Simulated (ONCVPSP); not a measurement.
PBE ONCV dataset for Pu, scalar-relativistic all-electron reference.

ONCVPSP 4.0.1 was run on this input:

```
# ATOM AND REFERENCE CONFIGURATION
# atsym  z   nc   nv     iexc    psfile
  Pu 94.00   13    4        4      upf
#
#   n    l    f
    1    0    2.00
    2    0    2.00
    2    1    6.00
    3    0    2.00
    3    1    6.00
    3    2   10.00
    4    0    2.00
    4    1    6.00
    4    2   10.00
    4    3   14.00
    5    0    2.00
    5    1    6.00
    5    2   10.00
    5    3    6.00
    6    0    2.00
    6    1    6.00
    7    0    1.50
#
# PSEUDOPOTENTIAL AND OPTIMIZATION
# lmax
    3
#
#   l,   rc,      ep,       ncon, nbas, qcut
    0    1.80    0.00    5    8    6.70
    1    2.00    0.00    4    8    3.40
    2    1.55    0.28    4    7    7.20
    3    1.60    0.00    4    8   12.20
#
# LOCAL POTENTIAL
# lloc, lpopt,  rc(5),   dvloc0
    4    5    1.45    0.00
#
# VANDERBILT-KLEINMAN-BYLANDER PROJECTORs
# l, nproj, debl
    0    2    1.50
    1    1    1.20
    2    2    3.80
    3    2    1.30
#
# MODEL CORE CHARGE
# icmod, fcfact, rcfact
    0    0.00    0.00
#
# LOG DERIVATIVE ANALYSIS
# epsh1, epsh2, depsh
   -3.00    5.00    0.02
#
# OUTPUT GRID
# rlmax, drl
    6.00    0.01
#
# TEST CONFIGURATIONS
# ncnf
    4
# nvcnf
#   n    l    f
    4
    5    3    6.00
    6    0    2.00
    6    1    6.00
    7    0    2.00
#
    4
    5    3    6.00
    6    0    2.00
    6    1    6.00
    7    0    1.00
#
    4
    5    3    6.00
    6    0    2.00
    6    1    6.00
    7    0    0.00
#
    4
    5    3    6.00
    6    0    2.00
    6    1    5.00
    7    0    2.00
#
```

Command:

```bash
oncvpsp.x < Pu.dat > Pu.out
```

Resulting log (shortened: citation, most of the input echo, consistency checks and plot data are left out):

```
ONCVPSP  (Optimized Norm-Conservinng Vanderbilt PSeudopotential)
scalar-relativistic version 4.0.1

#   n    l    f        energy (Ha)
    1    0    2.00    -4.4986085E+03
    2    0    2.00    -8.4810561E+02
    2    1    6.00    -6.9849674E+02
    3    0    2.00    -2.1564989E+02
    3    1    6.00    -1.7436895E+02
    3    2   10.00    -1.3991347E+02
    4    0    2.00    -5.5679189E+01
    4    1    6.00    -4.2217003E+01
    4    2   10.00    -2.9132265E+01
    4    3   14.00    -1.5411812E+01
    5    0    2.00    -1.2504408E+01
    5    1    6.00    -8.3020639E+00
    5    2   10.00    -4.0016346E+00
    5    3    6.00    -1.8024720E-01
    6    0    2.00    -1.9101166E+00
    6    1    6.00    -9.3168924E-01
    7    0    1.50    -2.3172594E-01

Reference configufation results
  iterations    28
  all-electron total energy (Ha)   -2.95709564D+04

Begin loop to  construct optimized pseudo wave functions
and semi-local pseudopoentials for all angular momenta

Calculating optimized projector #   1

 for l=   0

    Fraction of norm inside rc  0.817808
    Optimizing pswf for qcut=   6.70 a_B^-1,  ecut=  22.44 Ha
    Residual kinetic energy error=  6.23D-05 Ha
 ERROR pspot:  first pseudo wave function has node,          program will stop
 ERROR pspot: try changing psp parameters for this l
```

The run stopped because the optimised pseudo-wave of the first projector has a node, so the radial equation cannot be inverted for a potential.

The run took about 0.27 s on one core of a shared server CPU.
